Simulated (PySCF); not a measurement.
# Telling isomers of C$_{4}$H$_{4}$FN$_{3}$ apart by NMR

[PySCF 2.14.0 with density-fitted response routines: NMR shieldings at PBE0/pcSseg-1/GIAO; B3LYP/pcJ-1 coupling constants (spin–dipole term left out of most H,H and C,H couplings); GFN2-xTB geometry; relativity neglected; no solvent; one conformer; averaged over atoms made equivalent by symmetry, fast rotation or ring inversion]

δ = σ(ref) − σ, references computed at the same level: TMS for $^{1}$H (31.72 ppm), $^{13}$C (186.93 ppm). Multiplet labels drop J under 1 Hz and among equivalent protons, and merge close values. Unscaled 3J(H,H) run several per cent high. Splittings of carbon signals by F and P are missing where no couplings were computed. Where no couplings were computed, multiplicities follow the n + 1 count of equivalent neighbours, and m marks all less simple cases (inequivalent or close neighbours, rings, F or P nearby). One-bond C–F couplings are unscaled and too large by tens of Hz. Shifts are as computed. Against solution values, carbons near 30 ppm lie about +3 ppm off and those near 130 ppm about +5 ppm. Of 1211 compounds with measured shifts, 218 miss one by over three times the rms of a fit or turn the order of signals round; such compounds aren't used in these exercises.

(1) Tabulate the signals of `Cc1ncnnc1F`, `C=Cn1cnnc1F`, `Cc1cnc(F)nn1`, `C=Cn1ncc(F)n1` and their relative energies.

(2) What is the quickest way to tell Cc1ncnnc1F from C=Cn1ncc(F)n1?

(3) What is the quickest way to tell Cc1ncnnc1F from C=Cn1cnnc1F?

(4) What is the quickest way to tell C=Cn1cnnc1F from C=Cn1ncc(F)n1?

## Answers

(1) 
```tsv
SMILES	carbon types	δC	δH	E rel. (kcal/mol)
Cc1ncnnc1F	2×C 1×CH 1×CH3	177.7, 161.8, 154.5, 21.4	9.75 (s, 1H), 2.77 (s, 3H)	1.2
C=Cn1cnnc1F	1×C 2×CH 1×CH2	164.1, 138.4, 130.9, 106.5	8.11 (d, 1H), 6.85 (ddd, 1H), 5.62 (ddd, 1H), 5.29 (dd, 1H)	11.3
Cc1cnc(F)nn1	2×C 1×CH 1×CH3	173.7, 163.2, 156.1, 21.3	8.55 (s, 1H), 2.98 (d, 3H)	0.0
C=Cn1ncc(F)n1	1×C 2×CH 1×CH2	173.3, 139.8, 124.6, 110.4	7.34 (d, 1H), 7.30 (ddd, 1H), 6.40 (dd, 1H), 5.35 (dd, 1H)	14.0
```

Energies are electronic energies at PBE0/pcSseg-1 on these geometries, without zero-point or thermal terms, each for the one conformer computed, which needn't be the lowest.

(2) Both give the same number of carbon signals, but DEPT or the intensities differ. The first has a methyl carbon on an aromatic ring (CH3) at 21.4 ppm, the second a terminal =CH2 carbon at 110.4 ppm. Their most deshielded carbons lie at 177.7 and 173.3 ppm. In the proton spectra the most deshielded non-exchanging signals are 9.75 (s, 1H) and 7.34 (d, J = 7.9 Hz, 1H).

(3) Both give the same number of carbon signals, but DEPT or the intensities differ. The first has a methyl carbon on an aromatic ring (CH3) at 21.4 ppm, the second a terminal =CH2 carbon at 106.5 ppm. Their most deshielded carbons lie at 177.7 and 164.1 ppm. In the proton spectra the most deshielded non-exchanging signals are 9.75 (s, 1H) and 8.11 (d, J = 2.1 Hz, 1H).

(4) Both give the same number of carbon signals, with the same numbers of each carbon type, so the positions decide. The first has an aromatic carbon bearing fluorine (C) at 164.1 ppm, the second an aromatic carbon bearing fluorine (C) at 173.3 ppm. In the proton spectra the most deshielded non-exchanging signals are 8.11 (d, J = 2.1 Hz, 1H) and 7.34 (d, J = 7.9 Hz, 1H).

Wall-clock times with 12 atoms in the input: PBE0/pcSseg-1 NMR shielding (4 runs), 17 to 48 s each; B3LYP/pcJ-1 indirect spin-spin coupling (3 runs), 48 s to 2.2 min each. They ran on one thread of various AMD EPYC and Arm Neoverse processors (where recorded). This isn't a like-for-like benchmark. Some hosts were shared with other jobs.
